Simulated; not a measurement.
Values are calculated unless marked as measured or tabulated.
Dispersion coefficients C6 (hartree bohr^6) between ground-configuration atoms and ions, from the Casimir-Polder integral (3/pi) of alpha_A(iw) alpha_B(iw). Code: a radial shooting solver on a logarithmic mesh with Libxc functionals. Model: non-relativistic Kohn-Sham, exchange-only LDA, spin-polarised, spherical densities, point nucleus; open shells are filled with parallel spins first (spin-orbit coupling, left out, can overturn this in heavy ions). Response by self-consistent Sternheimer equations with the Hartree and adiabatic exchange-only LDA kernel. For heavy and open-shell atoms this level of theory can miss by tens of per cent.

| C6 | Si+ | Mg | Hs+ | No2+ | In+ |
|---|---|---|---|---|---|
| Si+ | 105.6 |  |  |  |  |
| Mg | 251.3 | 703.3 |  |  |  |
| Hs+ | 261.7 | 657.1 | 666.4 |  |  |
| No2+ | 67.18 | 132.8 | 166.4 | 61.28 |  |
| In+ | 140.7 | 334.9 | 352.9 | 94.91 | 190.1 |

Static polarisabilities (bohr^3): Si+ ([Ne] 3s2 3p1) 19.79, Mg ([Ne] 3s2) 77.81, Hs+ ([Rn] 5f14 6d5 7s2) 61.48, No2+ ([Rn] 5f14) 8.045, In+ ([Kr] 4d10 5s2) 27.27. The combination rule 2 Ca Cb / ((alpha_b/alpha_a) Ca + (alpha_a/alpha_b) Cb) gives 88.34 for No2+-In+, against 94.91 from the integral.

Time and hardware: 5 timed runs behind this needed 0.45 to 3.5 s of wall time each (median 1.9 s), on one thread (processor not recorded).
